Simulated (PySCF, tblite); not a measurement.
Species: 3-ethylidene-1,4-pentadiene, C7H10.
Bonds: C1–C2 (double), C2–C3, C3–C4, C4–C5 (double), C3–C6 (double), C6–C7. Hydrogens: H8, H9 on C1; H10 on C2; H11 on C4; H12, H13 on C5; H14 on C6; H15, H16, H17 on C7.

Computed with GFN2-xTB (tblite), gas phase: Langevin dynamics at 300 K from the optimised GFN2-xTB geometry, time step 0.5 fs, friction 0.01 fs⁻¹, 2000 steps. Over the second half of the run the saved frames average 295 K.

Frame at 250 fs, instantaneous temperature 271 K:
```
atom  x, y, z in Å
C1      0.472   -0.528    2.377
C2      0.342   -0.921    1.108
C3     -0.217    0.074    0.054
C4      0.360    1.426    0.168
C5     -0.237    2.597   -0.018
C6     -0.992   -0.266   -0.979
C7     -1.645   -1.557   -1.290
H8      0.348    0.473    2.695
H9      0.671   -1.228    3.147
H10     0.434   -1.893    0.786
H11     1.426    1.456    0.296
H12    -1.221    2.799   -0.396
H13     0.315    3.511    0.061
H14    -1.271    0.529   -1.683
H15    -2.199   -1.873   -0.423
H16    -2.231   -1.577   -2.244
H17    -0.861   -2.290   -1.427
```

Frame at 425 fs, instantaneous temperature 314 K:
```
atom  x, y, z in Å
C1      1.134   -0.327    2.189
C2      0.213   -0.609    1.221
C3     -0.406    0.295    0.297
C4      0.097    1.694    0.312
C5     -0.623    2.751    0.139
C6     -1.421   -0.088   -0.518
C7     -1.851   -1.476   -0.621
H8      1.401    0.702    2.316
H9      1.627   -1.072    2.825
H10    -0.031   -1.602    1.119
H11     1.155    1.701    0.673
H12    -1.661    2.577   -0.091
H13    -0.241    3.742    0.266
H14    -1.937    0.656   -1.101
H15    -2.644   -1.617   -1.362
H16    -1.077   -2.134   -1.031
H17    -2.247   -1.981    0.290
```

Frame at 625 fs, instantaneous temperature 334 K:
```
atom  x, y, z in Å
C1      0.531    0.217    2.729
C2     -0.048   -0.355    1.651
C3     -0.574    0.366    0.503
C4     -0.189    1.769    0.319
C5     -0.901    2.746   -0.241
C6     -1.080   -0.228   -0.584
C7     -1.391   -1.725   -0.623
H8      0.529    1.312    2.930
H9      0.964   -0.428    3.457
H10     0.116   -1.463    1.549
H11     0.776    2.038    0.749
H12    -1.956    2.649   -0.403
H13    -0.578    3.724   -0.499
H14    -1.225    0.387   -1.471
H15    -1.058   -2.084   -1.607
H16    -0.874   -2.227    0.209
H17    -2.452   -1.824   -0.463
```

Frame at 800 fs, instantaneous temperature 272 K:
```
atom  x, y, z in Å
C1      0.183    0.438    3.022
C2     -0.444   -0.254    2.106
C3     -0.770    0.306    0.797
C4     -0.299    1.699    0.468
C5     -0.877    2.645   -0.195
C6     -1.211   -0.369   -0.285
C7     -1.877   -1.753   -0.217
H8      0.184    1.565    2.884
H9      0.544    0.128    4.006
H10    -0.592   -1.349    2.126
H11     0.779    1.792    0.649
H12    -1.904    2.636   -0.452
H13    -0.284    3.464   -0.573
H14    -1.261    0.137   -1.295
H15    -2.664   -1.736   -0.979
H16    -1.102   -2.433   -0.651
H17    -2.138   -2.072    0.786
```

Frame at 1000 fs, instantaneous temperature 299 K:
```
atom  x, y, z in Å
C1     -0.326    1.360    3.091
C2     -0.559    0.397    2.258
C3     -0.996    0.632    0.841
C4     -0.698    1.930    0.213
C5     -1.390    2.675   -0.595
C6     -1.467   -0.367    0.048
C7     -1.849   -1.713    0.437
H8     -0.657    2.314    2.710
H9     -0.075    1.244    4.172
H10    -0.412   -0.560    2.555
H11     0.256    2.309    0.610
H12    -2.341    2.374   -1.027
H13    -0.993    3.586   -1.057
H14    -1.648   -0.110   -0.977
H15    -1.762   -1.804    1.480
H16    -2.909   -1.907    0.275
H17    -1.314   -2.436   -0.096
```

Q: What do single points at PBE0/pcSseg-1 (PySCF, gas phase) give on these frames?

A: 
```
t (fs)  GFN2-xTB E above start (eV)  DFT E above lowest frame (eV)  HOMO (eV)  LUMO (eV)  dipole (D)
   250                         0.53                           0.17      -6.40      -0.78        0.69
   425                         0.47                           0.03      -6.24      -1.26        0.62
   625                         0.48                           0.00      -6.38      -0.96        0.64
   800                         0.64                           0.20      -6.47      -0.82        0.80
  1000                         0.57                           0.14      -6.42      -0.81        0.88
```

The two levels order the frames alike by energy but for pairs within 0.08 eV at one level; measured from each level's lowest frame they differ by 0.11 eV at most. The HOMO–LUMO gap runs from 4.98 to 5.65 eV. These are instantaneous structures, not minima.

Q: And the isotropic GIAO shieldings (ppm) from the same runs?

A: 
| atom | 250 fs | 425 fs | 625 fs | 800 fs | 1000 fs | mean | range |
| --- | --- | --- | --- | --- | --- | --- | --- |
| C1 | 59.3 | 61.6 | 58.5 | 64.7 | 63.2 | 61.5 | 6.2 |
| C2 | 40.0 | 44.0 | 41.1 | 52.7 | 48.5 | 45.3 | 12.7 |
| C3 | 39.5 | 38.1 | 40.2 | 34.5 | 36.2 | 37.7 | 5.7 |
| C4 | 38.6 | 46.3 | 36.3 | 36.8 | 44.3 | 40.5 | 10.0 |
| C5 | 66.6 | 73.4 | 68.6 | 70.5 | 71.7 | 70.2 | 6.8 |
| C6 | 57.8 | 59.1 | 39.7 | 40.3 | 47.9 | 49.0 | 19.4 |
| C7 | 172.0 | 174.4 | 167.1 | 165.0 | 175.2 | 170.7 | 10.2 |
| H8 | 26.2 | 26.0 | 25.3 | 25.5 | 26.2 | 25.8 | 0.9 |
| H9 | 26.3 | 25.3 | 26.2 | 25.8 | 25.3 | 25.8 | 1.0 |
| H10 | 25.2 | 25.4 | 23.8 | 24.6 | 25.8 | 25.0 | 2.0 |
| H11 | 25.2 | 24.4 | 24.8 | 25.0 | 25.1 | 24.9 | 0.8 |
| H12 | 26.2 | 25.9 | 26.4 | 26.6 | 26.2 | 26.3 | 0.7 |
| H13 | 26.7 | 26.4 | 26.7 | 26.5 | 26.2 | 26.5 | 0.5 |
| H14 | 25.4 | 25.3 | 25.1 | 24.6 | 25.6 | 25.2 | 1.0 |
| H15 | 29.9 | 29.8 | 29.5 | 29.4 | 30.3 | 29.8 | 0.9 |
| H16 | 29.1 | 29.6 | 28.5 | 29.0 | 30.1 | 29.3 | 1.6 |

The cost below is that of the whole dynamics run. On an Arm Neoverse V2 with one thread, shared host, this took 8.3 s wall and 0.18 GiB of memory at its peak.
